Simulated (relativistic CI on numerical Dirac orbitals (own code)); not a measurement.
Level scheme of Cf94+

Calculated at this level of theory: Dirac-Coulomb-Breit CI, KLI orbitals optimised for each configuration, model QED (radiative potential, 1s self-energy scaled to tabulated hydrogen-like ionisation energies), unscaled Slater integrals (own radial code, finite nucleus).

Configurations in the expansion (outside the closed core 1s2): 2s2, 2s 2p, 2p2, 2p 3s, 2p 3p, 2s 3s, 2s 3p, 2s 3d, 2s 4s, 2s 4p, 2s 4d, 2s 4f, 2s 5s, 2s 5p, 3s2, 2s 5d, 2s 5f, 2s 5g, 3s 3p, 3p2. Levels of other configurations are missing.

```csv
No.,Configuration,Term,J,E (eV),%,Next component (%),jj configuration (%)
1,2s2,1S,0,0.0,99,1 2p2 3P,closed (99)
2,2s 2p,3P°,0,293.7,100,,2s 2p1/2 (100)
3,2s 2p,3P°,1,335.0,68,32 1P°,2s 2p1/2 (100)
4,2p2,3P,0,800.1,66,32 1S,2p1/2^2 (99)
5,2s 2p,3P°,2,5947.6,100,,2s 2p3/2 (100)
6,2s 2p,1P°,1,6082.8,68,32 3P°,2s 2p3/2 (100)
7,2p2,3P,1,6382.8,100,,2p1/2 2p3/2 (100)
8,2p2,1D,2,6397.4,66,34 3P,2p1/2 2p3/2 (100)
9,2p2,3P,2,12065.7,66,34 1D,2p3/2^2 (100)
10,2p2,1S,0,12167.0,67,33 3P,2p3/2^2 (100)
11,2s 3s,3S,1,21835.4,100,,2s 3s (100)
12,2s 3s,1S,0,21894.6,99,,2s 3s (99)
13,2s 3p,3P°,1,21961.9,66,33 1P°,2s 3p1/2 (99)
14,2s 3p,3P°,0,21966.2,100,,2s 3p1/2 (100)
15,2p 3s,3P°,0,22186.0,100,,2p1/2 3s (100)
16,2p 3s,3P°,1,22189.2,66,33 1P°,2p1/2 3s (99)
17,2p 3p,3D,1,22257.0,74,22 1P,2p1/2 3p1/2 (100)
18,2p 3p,3P,0,22353.0,67,33 1S,2p1/2 3p1/2 (99)
19,2s 3p,3P°,2,23644.1,100,,2s 3p3/2 (100)
20,2s 3p,1P°,1,23654.9,67,33 3P°,2s 3p3/2 (100)
21,2s 3d,3D,1,23687.8,100,,2s 3d3/2 (100)
22,2s 3d,3D,2,23691.9,63,36 1D,2s 3d3/2 (100)
23,2p 3p,3D,2,23974.4,50,32 1D,2p1/2 3p3/2 (98)
24,2p 3p,3P,1,23977.4,49,30 3S,2p1/2 3p3/2 (100)
25,2s 3d,3D,3,24084.1,100,,2s 3d5/2 (100)
26,2s 3d,1D,2,24108.7,62,36 3D,2s 3d5/2 (98)
27,2p 3s,3P°,2,27898.5,100,,2p3/2 3s (100)
28,2p 3s,1P°,1,27912.8,67,33 3P°,2p3/2 3s (100)
29,2p 3p,3D,2,28007.2,49,33 1D,2p3/2 3p1/2 (100)
30,2p 3p,3P,1,28007.9,51,29 3S,2p3/2 3p1/2 (100)
```

Energies count from the lowest computed level; ° marks odd parity. Filled j subshells are mostly left out of the jj labels.

The mean weight of the leading LS term, summed over parents, in these 30 levels is 78 %, and that of the leading jj configuration (from the same eigenvectors) 100 %, so jj coupling describes them better and the LS labels are nominal.

At this charge energies of transitions that change n are usually good to better than 1 %, and those within a shell (Δn = 0) to a few per cent.

LS names give the leading component of a level, which can be under half, so a name can repeat, a term be missing and a line seem to break the LS rules.

Run time: the calculation behind this needed 1.5 s of wall time on one thread (processor not recorded).
